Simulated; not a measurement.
Numerical settings for neutral radon, [Rn]. Method: Dirac Kohn-Sham, PBEsol, spin-unpolarised, spherical densities, finite nucleus; Fermi nuclear charge, rms radius 5.6915 fm; computed with a radial shooting solver on a logarithmic mesh with Libxc functionals. The defaults (mesh step 0.008 in ln r, mesh end at 40 bohr or more with all orbitals vanishing there, Anderson mixing 0.5 over 9 steps, residual threshold near 1e-9 with the energy settled to 1e-9 hartree or 1e-11 of itself, here a cap of 77 iterations) give E = -23605.903 hartree and 6p3/2 at -6.808 eV in 14 iterations. Run on one thread of a shared host, so times are rough (Arm Neoverse N1): 0.23 s of CPU time, 0.23 s wall, 14 iterations on 2440 mesh points. Changes against that run (0 stands for a change within the tolerance of the run):

setting,iterations,converged,E (mhartree),e(6p3/2) (meV),CPU (s)
mesh step in ln r 0.12,4,no,diverged,-,0.02
mesh step in ln r 0.02,14,yes,+0.00186,0,0.11
mesh step in ln r 0.03,14,yes,+0.0204,0,0.08
mesh end (bohr) 3,13,level above zero,+3.06e+03,+2.42e+04,0.16
mesh end (bohr) 8,14,yes,+1.56,+74.7,0.21
residual threshold 1e-13,23,yes,0,0,0.3
residual threshold 0.001,9,yes,0,+0.969,0.18
mixing 0.01,20,yes,0,0,0.32
"linear mixing, mixing 0.05",77,no,+0.12,-76.9,0.97
"linear mixing, mixing 0.2",77,no,0,0,0.81
mixing history 3,15,yes,0,0,0.23
iteration cap 8,8,no,0,+0.969,0.13

Settled on a wrong energy, with an occupied level pushed above zero by the early mesh end: mesh end (bohr) 3 (+3.06 hartree). Apart from these: settings that end as converged yet miss the energy by more than 1 mhartree: mesh end (bohr) 8 (+0.00156 hartree). A mesh that ends early acts as a hard wall.
